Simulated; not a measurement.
Reactions of AlBH$_{6}$Si, SMILES `[BH2][AlH][SiH3]`.

Isolated molecules relaxed with PBE0-D4/def2-TZVP; ΔE leaves out vibrations. CCSD(T)/CBS adds triple-zeta CCSD(T) − MP2 to the extrapolated MP2 energy (def2 sets, frozen cores). This one scheme is used for every species. Functionals use def2-TZVPP. For Ga outer-core shells are correlated without core-valence functions, which leaves a few kJ/mol of doubt a bond. Scalar relativity is left out up to krypton. Each species was taken in one conformer, which may not be the lowest.

```
                                                                                     reaction  PBE0-D4 (eV)  CCSD/CBS(def2) (eV)  MP2/CBS(def2) (eV)  r2SCAN-D4 (eV)
    `[BH2][AlH][SiH3]` + `[CH3][Al]([NH2])[SH]` → `[BH2][Al]([CH3])[NH2]` + `[SiH3][AlH][SH]`          0.01                 0.00               -0.01            0.03
                         `[BH2][AlH][SiH3]` + `C=C(F)Cl` → `F/C(Cl)=C\[SiH3]` + `[BH2][AlH2]`          0.14                 0.04               -0.07            0.08
                                           `[BH2][AlH][SiH3]` + H₂O → `[OH][AlH][SiH3]` + BH₃         -1.54                -1.69               -1.80           -1.67
                           `[BH2][AlH][SiH3]` + `C=C(O)Cl` → `C=C(Cl)O[SiH3]` + `[BH2][AlH2]`         -0.60                -0.82               -0.91           -0.71
`[BH2][AlH][SiH3]` + `[SiH3][Ga]1[CH2][CH2]1` → `[SiH3][BH][AlH][SiH3]` + `[CH2]1[CH2][GaH]1`          0.81                 0.75                0.76            0.82
                          `[BH2][AlH][SiH3]` + `S[SiH2]CCl` → `BC[SiH2]S` + `[SiH3][AlH][Cl]`         -2.97                -3.03               -3.18           -3.06
                                  `[BH2][AlH][SiH3]` + `CCBCC` → `BCBCC` + `[CH3][AlH][SiH3]`         -0.99                -0.99               -1.13           -1.07
                                   `[BH2][AlH][SiH3]` + `FCS` → `FC([SiH3])S` + `[BH2][AlH2]`          0.38                 0.27                0.19            0.32
                    `[BH2][AlH][SiH3]` + `C=CO[SiH2]C` → `[BH2][AlH][O][SiH2]C` + `C=C[SiH3]`         -1.95                -2.29               -2.40           -2.07
                      `[BH2][AlH][SiH3]` + `N[CH2][ZnH]` → `N[CH2][Zn][SiH3]` + `[BH2][AlH2]`         -0.05                -0.09               -0.12           -0.08
```

(1) Give the CCSD(T)/CBS values in the same order. (Estimate.)

Largest T1 diagnostic: 0.016, for `[SiH3][Ga]1[CH2][CH2]1`.

Results:

(1) The calculation gave: -0.01, 0.04, -1.68, -0.80, 0.82, -3.02, -1.02, 0.27, -2.25, -0.09 eV.

Wall times of runs on species here (3 to 16 atoms): PBE0-D4/def2-TZVPP single point (28 runs), 0.2 to 23 s each on 2 to 4 threads, plus one NVIDIA H100 GPU for one of the runs; r2SCAN-D4/def2-TZVPP single point (28 runs), 0.45 to 28 s each on 2 to 4 threads, plus one NVIDIA H100 GPU for one of the runs; PBE0-D4/def2-TZVP relaxation (28 runs), 0.8 s to 7 min each on 2 to 4 threads, plus one NVIDIA H100 GPU for one of the runs; CCSD(T)/def2-TZVPP single point (26 runs), 0.3 s to 20 min each on 2 to 4 threads, plus one NVIDIA H100 GPU for 2 of the runs; PBE0-D4/def2-TZVP vibrational analysis (21 runs), 0.8 s to 6.5 min each on 2 to 4 threads. They ran on various AMD EPYC, Arm Neoverse and Intel Xeon processors (where recorded). Some hosts and some GPUs were shared with other jobs. The program was a development build.
